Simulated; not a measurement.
[W(SiF3)(CO)5]- (SiWC₅O₅F₃⁻). Total charge -1; triplet. Geometry r2SCAN-D4/def2-SVP; atoms count from 1.

```
atom   x (Å)   y (Å)   z (Å)
  W1  -0.382   0.386  -0.295
 Si2   1.267  -1.452   0.161
  F3   0.812  -2.970  -0.245
  F4   1.682  -1.623   1.729
  F5   2.723  -1.333  -0.575
  C6  -1.229   1.640   0.997
  O7  -1.677   2.328   1.819
  C8   1.346   1.185   0.462
  O9   2.333   1.687   0.846
 C10  -2.063  -0.335  -1.341
 O11  -3.001  -0.853  -1.807
 C12  -1.241  -1.026   0.914
 O13  -1.786  -1.830   1.569
 C14   0.339   1.724  -1.757
 O15   0.877   2.472  -2.475
```

In the def2 sets W takes a core potential; there is no spin–orbit coupling.

(1) Estimate the Mulliken populations from the PBE0/def2-SVP orbitals of the program.

(2) Where does the spin sit?

(3) And the Mayer bond orders between heavy atoms (over 0.3)?

Results:

(1) 
| atom | charge (e) | spin (α − β) | d electrons |
| --- | --- | --- | --- |
| W1 | -0.27 | 0.43 | 5.26 |
| Si2 | 1.04 | 0.10 | – |
| F3 | -0.37 | 0.01 | – |
| F4 | -0.36 | 0.00 | – |
| F5 | -0.37 | 0.01 | – |
| C6 | 0.01 | 0.07 | – |
| O7 | -0.14 | 0.02 | – |
| C8 | 0.00 | 0.19 | – |
| O9 | -0.16 | 0.10 | – |
| C10 | 0.04 | 0.24 | – |
| O11 | -0.15 | 0.15 | – |
| C12 | 0.00 | 0.19 | – |
| O13 | -0.16 | 0.10 | – |
| C14 | 0.04 | 0.24 | – |
| O15 | -0.15 | 0.15 | – |
Mulliken values depend strongly on the basis.

(2) Summed by element: W 0.43, Si 0.10, F 0.02, C 0.93, O 0.52, of 2 unpaired in all. Largest on single atoms: W1 0.43, C14 0.24, C10 0.24.

(3) W1–Si2 0.77 (2.51 Å); W1–C6 0.99 (1.99 Å); W1–C8 0.86 (2.05 Å); W1–C10 0.79 (2.11 Å); W1–C12 0.86 (2.05 Å); W1–C14 0.78 (2.11 Å); Si2–F3 0.97 (1.64 Å); Si2–F4 0.98 (1.63 Å); Si2–F5 0.97 (1.64 Å); C6–O7 2.26 (1.16 Å); C8–O9 2.18 (1.17 Å); C10–O11 2.25 (1.17 Å); C12–O13 2.18 (1.17 Å); C14–O15 2.24 (1.17 Å).
